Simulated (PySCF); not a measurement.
This PySCF input asks for the NMR shieldings of `C(#CC)BN[Si@H](C)[SiH3]`, C$_{4}$H$_{12}$BNSi$_{2}$; the geometry comes from GFN2-xTB.

```python
import basis_set_exchange as bse
import numpy as np
from pyscf import gto, dft
from pyscf.prop import nmr

atoms = """
C     4.700989   -0.873046   -0.381902
C     3.255610   -0.860375   -0.456173
C     2.050464   -0.863507   -0.519508
B     0.540278   -0.849782   -0.600464
N    -0.156283    0.363608   -0.519013
Si   -1.877546    0.649317   -0.641686
C    -2.154051    2.340866    0.190599
Si   -3.046293   -1.070445    0.369273
H     5.120140   -0.979699   -1.382958
H     5.069220    0.054921    0.057171
H     5.036339   -1.712188    0.228285
H    -0.073979   -1.843608   -0.728931
H     0.414770    1.190930   -0.411585
H    -2.178699    0.832240   -2.081618
H    -3.198854    2.628325    0.126930
H    -1.572412    3.128445   -0.281491
H    -1.885330    2.322156    1.243719
H    -4.384241   -0.632816    0.792904
H    -3.266184   -2.212863   -0.522819
H    -2.399084   -1.601800    1.574218
"""
names = dict.fromkeys(["C", "B", "N", "Si", "H"], "pcSseg-1")
basis = {el: gto.basis.parse(bse.get_basis(n, elements=[el], fmt="nwchem")) for el, n in names.items()}
mol = gto.M(atom=atoms, basis=basis, charge=0, verbose=0)
mf = dft.RKS(mol, xc="PBE0")
mf.grids.level = 2
mf.grids.alignment = dft.numint.BLKSIZE   # the property module wants whole blocks of grid points
mf.conv_tol = 1e-9
mf.kernel()

calc = nmr.RKS(mf)   # GIAO
C = mf.mo_coeff
Co = C[:, mf.mo_occ > 0]
resp = mf.gen_response(singlet=True, hermi=2)
def vind(x):   # induced exchange potential for any number of trial vectors
    d = np.einsum("pi,xij,qj->xpq", C, 2 * x.reshape(-1, C.shape[1], Co.shape[1]), Co, optimize=True)
    return np.einsum("xpq,pi,qj->xij", resp(d - d.transpose(0, 2, 1)), C, Co, optimize=True).ravel()
mo1, _ = nmr.rhf.solve_mo1(calc, with_cphf=vind)
sigma = calc.kernel(mo1)
for i, s in enumerate(sigma):   # ppm
    w = np.linalg.eigvalsh((s + s.T) / 2)
    print("%2d %-2s iso %8.1f  s11 %8.1f  s22 %8.1f  s33 %8.1f" % (i, mol.atom_pure_symbol(i), w.mean(), *w))
```

**Question.** What does it print?

**Answer.** 
```
 0 C  iso    180.5  s11    172.8  s22    173.4  s33    195.3
 1 C  iso     71.8  s11    -11.4  s22      3.7  s33    223.0
 2 C  iso     92.8  s11     -2.3  s22      4.9  s33    275.7
 3 B  iso     68.4  s11     32.0  s22     53.3  s33    119.8
 4 N  iso    136.6  s11     16.9  s22    174.8  s33    218.3
 5 Si iso    370.0  s11    326.0  s22    371.1  s33    412.8
 6 C  iso    187.4  s11    176.0  s22    191.2  s33    195.1
 7 Si iso    465.7  s11    448.4  s22    467.7  s33    481.0
 8 H  iso     29.6  s11     24.8  s22     27.8  s33     36.1
 9 H  iso     29.6  s11     24.5  s22     28.3  s33     36.2
10 H  iso     29.5  s11     24.6  s22     27.8  s33     36.2
11 H  iso     27.1  s11     24.7  s22     26.1  s33     30.5
12 H  iso     27.5  s11     21.6  s22     29.9  s33     31.0
13 H  iso     26.3  s11     23.2  s22     24.5  s33     31.1
14 H  iso     31.6  s11     26.9  s22     28.7  s33     39.3
15 H  iso     31.1  s11     26.7  s22     28.7  s33     38.0
16 H  iso     31.3  s11     27.6  s22     29.0  s33     37.4
17 H  iso     28.4  s11     24.8  s22     26.4  s33     34.0
18 H  iso     28.1  s11     24.8  s22     25.9  s33     33.6
19 H  iso     28.3  s11     25.2  s22     26.5  s33     33.2
```

These numbers come from an equivalent density-fitted implementation of the same equations, which agrees with the script to about 0.01 ppm for H and up to a few tenths of a ppm for heavy atoms, so last digits may differ.

Size and cost of the density-fitted run: 210 basis functions, 63 s wall time on 1 thread of an Arm Neoverse N1, shared host; peak memory 0.94 GiB.
